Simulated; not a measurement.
Cost and result up the ladder for cis-NiI2(py)2 (C10H10I2N2Ni) (25 atoms). Total charge 0; singlet. Geometry: PBE-D4/def2-SVP.

Cartesian coordinates in Å:
```
C -0.651 -1.513 0.460
C -1.185 -2.561 -0.295
C -2.450 -2.404 -0.879
C -3.136 -1.198 -0.671
C -2.552 -0.205 0.120
C 0.746 1.312 -0.789
C 1.775 1.366 -1.733
C 3.093 1.121 -1.319
C 3.325 0.840 0.036
C 2.249 0.831 0.928
I 0.586 2.806 3.119
I -2.468 0.932 3.311
N -1.322 -0.356 0.673
N 0.974 1.055 0.522
Ni -0.505 1.008 1.726
H 0.343 -1.592 0.923
H -0.606 -3.488 -0.418
H -2.895 -3.210 -1.483
H -4.131 -1.022 -1.106
H -3.073 0.735 0.351
H -0.301 1.485 -1.077
H 1.535 1.599 -2.781
H 3.924 1.152 -2.040
H 4.338 0.640 0.414
H 2.390 0.665 2.006
```

The program on 2 threads of AMD EPYC 7R13 on a shared host and a share (18 GiB) of an NVIDIA H100 80GB HBM3. Times are rough, and most runs start from the orbitals of an earlier one. No level here is sound enough to serve as a yardstick. Binding counts from free atoms at the same level (C triplet, I doublet, N quartet, Ni triplet, H doublet; other spins of the atoms weren't run), without zero-point energy or a counterpoise term.

In the def2 sets I takes a core potential; there is no spin–orbit coupling. Single mean-field runs in def2-TZVP are fitted with def2-universal-jkfit. No other spin state of charge 0 was run. Another isomer (singlet) lies 0.51 eV lower at PBE0-D4/def2-TZVP; other spin states weren't run for this one.

Run but left out: MP2/def2-TZVP (restricted singlet, unstable towards broken spin symmetry).

| level | functions | binding energy per atom (eV) | remarks |
| --- | --- | --- | --- |
| B97M-V/def2-TZVP | 577 | 4.61 | restricted SCF unstable in HF |
| PBE0-D4/def2-SVP | 301 | 4.75 | restricted SCF unstable in HF |
| PBE-D4/def2-TZVP (with forces) | 577 | 4.82 | – |
| PBE-D4/def2-SVP | 301 | 4.92 | restricted SCF unstable in HF |
| PBE0-D4/def2-TZVP | 577 | 4.67 | restricted SCF unstable in HF |
| r2SCAN-D4/def2-TZVP | 577 | 4.65 | restricted SCF unstable in HF |

Estimate how long each takes.

PBE-D4/def2-SVP 2.6 s; PBE0-D4/def2-TZVP 3.5 s; PBE0-D4/def2-SVP 3.6 s; r2SCAN-D4/def2-TZVP 4.9 s; PBE-D4/def2-TZVP (with forces) 5.5 s; B97M-V/def2-TZVP 6 s. On shared hardware such times vary by a factor of up to 3.
